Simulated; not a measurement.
Species: No2+. Configuration: [Hg] 5f14 7s(up 0.5, down 0.5) 6p(up 2.5, down 2.5) (fractional occupations, a model configuration). Method: scalar-relativistic Kohn-Sham, BLYP, spin-polarised, spherical densities, finite nucleus; Fermi nuclear charge, rms radius 5.9 fm (estimated from 0.836 A^(1/3) + 0.57 fm); computed with a radial shooting solver on a logarithmic mesh with Libxc functionals.

Radial electron density D(r) = 4 pi r^2 rho(r):

| r (bohr) | D(r) (e/bohr) |
|---|---|
| 0.0006743 | 24.35 |
| 0.0009212 | 35.33 |
| 0.001269 | 50.60 |
| 0.001733 | 69.83 |
| 0.002368 | 92.86 |
| 0.003235 | 117.6 |
| 0.004419 | 139.4 |
| 0.006037 | 152.0 |
| 0.008314 | 150.4 |
| 0.01136 | 138.1 |
| 0.01552 | 132.6 |
| 0.0212 | 153.9 |
| 0.02896 | 193.6 |
| 0.03957 | 204.9 |
| 0.05449 | 172.7 |
| 0.07444 | 171.9 |
| 0.1017 | 203.2 |
| 0.1389 | 163.3 |
| 0.1898 | 133.9 |
| 0.2593 | 151.9 |
| 0.3571 | 90.36 |
| 0.4878 | 55.30 |
| 0.6665 | 52.28 |
| 0.9105 | 32.28 |
| 1.244 | 17.07 |
| 1.713 | 7.035 |
| 2.34 | 2.061 |
| 3.197 | 0.5897 |
| 4.368 | 0.1434 |
| 5.967 | 0.01394 |
| 8.152 | 0.0003215 |

D(r) has 5 maxima, at r = 0.00681, 0.0362, 0.103, 0.247, 0.568 bohr, and minima at 0.0146, 0.0639, 0.178, 0.500 bohr, inside which lie 1.81, 10.66, 30.20, 63.35 electrons.

The run behind this took 0.36 s of wall time on one thread (processor not recorded).
